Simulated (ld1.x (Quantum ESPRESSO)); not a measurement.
Xe (Z = 54): PAW pseudisation with LDA (PZ), scalar-relativistic reference atom.

Xe, PAW, made with ld1.x (Quantum ESPRESSO) 7.5 (LDA (PZ), scalar-relativistic). Core [Ar] 3d10, reference 4s2 4p6 4d10 5s2 5p4 (charge +2). Waves: 4s (bound): rcut 1.10, rcutus 1.30 bohr; 5s (bound): rcut 1.10, rcutus 1.30 bohr; 4p (bound): rcut 1.50, rcutus 1.60 bohr; 5p (bound): rcut 1.50, rcutus 1.60 bohr; 4d (bound): rcut 0.75, rcutus 0.95 bohr; 4d channel at -5.15 Ry: rcut 0.75, rcutus 0.95 bohr. Local part: all-electron potential smoothed inside 1.10 bohr (lloc = -2). Core correction: Bessel-smoothed model core inside 0.70 bohr. Augmentation charge: BESSEL, radius 0.80 bohr.

Q: Does the generator finish with these settings?

A: No. ld1.x (Quantum ESPRESSO) 7.5 stopped with "run_pseudo: Errors in PS-KS equation": the pseudo-atom solver did not find the valence states with the expected number of nodes, which is the usual sign of a ghost state. Before that it printed "Warning: n=3, l=1 expected 1 nodes, found 0".

The run behind this lasted 0.76 s of wall time on one thread (processor not recorded).
